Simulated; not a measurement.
Results of a calculation; reference values are marked as such.
Lr XXI, configuration [Hg] 5f3 (the NIST ground configuration).

Level of theory: Dirac Kohn-Sham, PBE, spin-unpolarised, spherical densities, point nucleus; open shells are shared between the two j in proportion to 2j + 1 (a radial shooting solver on a logarithmic mesh with Libxc functionals).

Energy parts (hartree):
part                       energy
total                 -37651.5435
kinetic                50124.7079
electron-nucleus      -99528.4038
Hartree                12328.3055
exchange-correlation    -576.1530

Orbitals (lengths in bohr, moments of r in powers of bohr; <r^-3> diverges for s and p1/2):
| orbital | occ. | eigenvalue (hartree) | <r^4> | <r^-3> | <1/r> | small-component weight |
|---|---|---|---|---|---|---|
| 1s1/2 | 2 | -5670.855 | 1.034e-07 | - | 154.8 | 1.68e-01 |
| 2s1/2 | 2 | -1121.512 | 0.00001317 | - | 40.21 | 4.06e-02 |
| 2p1/2 | 2 | -1084.768 | 7.259e-06 | - | 39.97 | 4.07e-02 |
| 2p3/2 | 4 | -833.1906 | 0.00001721 | 53690 | 26.01 | 3.25e-02 |
| 3s1/2 | 2 | -305.4829 | 0.0004692 | - | 14.34 | 1.41e-02 |
| 3p1/2 | 2 | -288.9943 | 0.0003901 | - | 14.19 | 1.41e-02 |
| 3p3/2 | 4 | -229.2978 | 0.0007280 | 14020 | 10.48 | 1.16e-02 |
| 3d3/2 | 4 | -204.8206 | 0.0004470 | 2522 | 10.38 | 1.15e-02 |
| 3d5/2 | 6 | -193.6690 | 0.0005286 | 1800 | 9.735 | 1.10e-02 |
| 4s1/2 | 2 | -94.95641 | 0.008989 | - | 6.143 | 5.36e-03 |
| 4p1/2 | 2 | -87.33375 | 0.008907 | - | 6.013 | 5.25e-03 |
| 4p3/2 | 4 | -70.84022 | 0.01535 | 3957 | 4.745 | 4.32e-03 |
| 4d3/2 | 4 | -59.25884 | 0.01504 | 685.8 | 4.576 | 4.10e-03 |
| 4d5/2 | 6 | -56.38679 | 0.01728 | 474.2 | 4.348 | 3.90e-03 |
| 4f5/2 | 6 | -41.16679 | 0.01522 | 125.3 | 4.123 | 3.56e-03 |
| 4f7/2 | 8 | -40.35013 | 0.01623 | 115.3 | 4.038 | 3.47e-03 |
| 5s1/2 | 2 | -34.57381 | 0.1328 | - | 2.844 | 1.97e-03 |
| 5p1/2 | 2 | -31.34078 | 0.1485 | - | 2.733 | 1.87e-03 |
| 5p3/2 | 4 | -26.71382 | 0.2433 | 1123 | 2.265 | 1.54e-03 |
| 5d3/2 | 4 | -21.97777 | 0.3157 | 178.0 | 2.090 | 1.35e-03 |
| 5d5/2 | 6 | -21.24209 | 0.3559 | 122.7 | 2.007 | 1.29e-03 |
| 5f5/2 | 1.28571 | -15.58054 | 0.5845 | 26.35 | 1.733 | 1.00e-03 |
| 5f7/2 | 1.71429 | -15.41157 | 0.6132 | 24.27 | 1.706 | 9.80e-04 |
| 6s1/2 | 2 | -16.42709 | 1.479 | - | 1.457 | 7.74e-04 |

The highest occupied level is 5f7/2 at -419.37 eV. The density falls to 0.001 e/bohr^3 at r = 1.91 bohr. For comparison, the ionisation energy in NIST's Atomic Spectra Database is 459 eV (theoretical). In exact Kohn-Sham theory the highest level is minus the ionisation energy, but local and semilocal functionals leave it too shallow, through self-interaction and a potential that decays too fast; potentials with the right tail come closer. Summed over all electrons, <r^2> = 15.31 bohr^2, which gives a Langevin (diamagnetic) susceptibility term of -12.1 x 10^-6 cm^3/mol.

Beside tabulated values, note that spin-unpolarised runs miss the spin-polarisation part of the exchange energy of open shells.

Run time: the run behind this took 0.18 s of wall time on one thread (processor not recorded).
